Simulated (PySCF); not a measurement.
Compound: C₆H₁₂BN₂P.
Atom-mapped SMILES: `[CH2:1]=[C:2]([CH3:3])[CH2:4][N:5]([CH3:6])[B:7]([PH2:8])[C:9]#[N:10]` (hydrogens: H11, H12 on C1; H13, H14, H15 on C3; H16, H17 on C4; H18, H19, H20 on C6; H21, H22 on P8)

Structure used (PBE0-D3(BJ)/def2-SVP), in Å, numbered top down from 1:
```
atom  x, y, z in Å
C1     1.921   -0.974   -0.314
C2     1.561   -0.217    0.726
C3     2.503    0.157    1.830
C4     0.159    0.318    0.904
N5    -0.740    0.090   -0.206
C6    -0.677    1.117   -1.229
B7    -1.533   -1.054   -0.307
P8    -1.488   -2.554    0.903
C9    -2.415   -1.243   -1.571
N10   -3.087   -1.417   -2.501
H11    2.940   -1.357   -0.404
H12    1.213   -1.242   -1.102
H13    2.613    1.252    1.904
H14    3.499   -0.280    1.678
H15    2.122   -0.188    2.807
H16   -0.268   -0.117    1.823
H17    0.217    1.405    1.097
H18    0.361    1.251   -1.573
H19   -1.034    2.082   -0.831
H20   -1.299    0.842   -2.089
H21   -1.441   -1.850    2.142
H22   -2.893   -2.783    0.925
```

Theory: PBE0-D3(BJ)/def2-SVP geometry optimisation, gas phase in PySCF 2.14.0.

Masses are those of the commonest isotopes; rigid-rotor values at the optimised geometry. The values belong to one conformer with, in the numbering `[CH2:1]=[C:2]([CH3:3])[CH2:4][N:5]([CH3:6])[B:7]([PH2:8])[C:9]#[N:10]`, C1–C2–C4–N5 -7°, C2–C4–N5–C6 -87°, C4–N5–B7–P8 -5°, N5–B7–P8–H 44° and 141°.

(1) Give the principal moments of inertia and the rotational constants in MHz.

(2) What kind of rotor is it?

(3) Is it planar, by Δ = Ic − Ia − Ib?

(4) Give the other two planar moments, Paa and Pbb, and the rms extents of the mass along the axes.

(5) Predict some low-J microwave lines.

(6) Estimate the classical rotational partition function at 25 K, 50 K and 200 K.

## Answers

(1) Ia = 315.66, Ib = 700.70, Ic = 875.08 u·Å²; 505379 MHz·u·Å²/I gives A = 1601, B = 721.3, C = 577.5 MHz.

(2) An asymmetric top; Ray's κ = -0.719.

(3) Not planar: Δ = Ic − Ia − Ib = -141.28 u·Å². For a rigid frame Δ = −2 Σ m c², so Σ m c² = 70.64 u·Å² lies off the ab plane: 19.52 from hydrogen and 51.12 from heavier atoms. The atom farthest from that plane is 2.38 Å away.

(4) Paa = Σ m a² = (Ib + Ic − Ia)/2 = 630.06 and Pbb = Σ m b² = (Ia + Ic − Ib)/2 = 245.02 u·Å². With the mass M = 154.08 u, the rms extents √(P/M) along a, b and c are 2.02, 1.26, 0.68 Å.

(5) The dipole components are |μa| = 4.73 D, |μb| = 0.52 D, |μc| = 2.14 D. Intensities carry the squares of the components, which stand as 1.00 : 0.01 : 0.20 (a : b : c). Some lines, for components of 0.1 D or more:

```
type  branch         J(Ka,Kc)   MHz  lower level (cm⁻¹)
   c       Q  2(1,2) ← 2(0,2)   752               0.129
   c       Q  1(1,1) ← 1(0,1)   880               0.043
   b       Q  1(1,0) ← 1(0,1)  1024               0.043
   b       Q  2(1,1) ← 2(0,2)  1183               0.129
   a       R  1(0,1) ← 0(0,0)  1299               0.000
   b       Q  3(1,2) ← 3(0,3)  1452               0.257
   b       R  3(1,2) ← 2(2,1)  1462               0.257
   a       R  2(1,2) ← 1(1,1)  2454               0.073
   b       Q  3(2,1) ← 3(1,2)  2514               0.306
   c       Q  2(2,1) ← 2(1,1)  2639               0.169
   b       Q  2(2,0) ← 2(1,1)  2656               0.169
   b       Q  2(2,1) ← 2(1,2)  3071               0.155
   b       R  3(0,3) ← 2(1,2)  3081               0.155
   b       Q  3(2,2) ← 3(1,3)  3296               0.277
   b       R  2(1,2) ← 1(0,1)  3334               0.043
   a       R  3(1,3) ← 2(1,2)  3671               0.155
   a       R  3(0,3) ← 2(0,2)  3833               0.129
   b       R  3(1,3) ← 2(0,2)  4423               0.129
   c       Q  3(3,1) ← 3(2,1)  4688               0.390
   b       Q  3(3,1) ← 3(2,2)  4768               0.387
   c       R  3(1,2) ← 2(0,2)  5285               0.129
   c       R  2(2,1) ← 1(1,1)  5524               0.073
   b       R  3(2,2) ← 2(1,1)  6536               0.169
   c       R  3(2,1) ← 2(1,1)  6615               0.169
   b       R  3(3,1) ← 2(2,0)  8648               0.257
   c       R  3(3,1) ← 2(2,1)  8664               0.257
```

(6) Point group C1, symmetry number σ = 1; q = (√π/σ)·√((kT/h)³/(ABC)), k/h = 20836.6 MHz/K: 25800 at 25 K, 73000 at 50 K, 584000 at 200 K.

Not checked by PBE0-D3(BJ)/def2-SVP frequencies. These are rigid-rotor constants of the computed structure; measured ground-state constants (B0) also hold zero-point vibration. A rigid rotor knows nothing of internal rotation, which can split or shift real lines. Quadrupole hyperfine structure (11B, 14N) is left out.

Rough CPU time on one thread of a shared machine: about 12 min. These figures are those of the optimisation.

Cost: the PBE0-D3(BJ)/def2-SVP geometry optimisation behind this (22 atoms in its input) needed 13 min of wall time on one thread (processor not recorded).
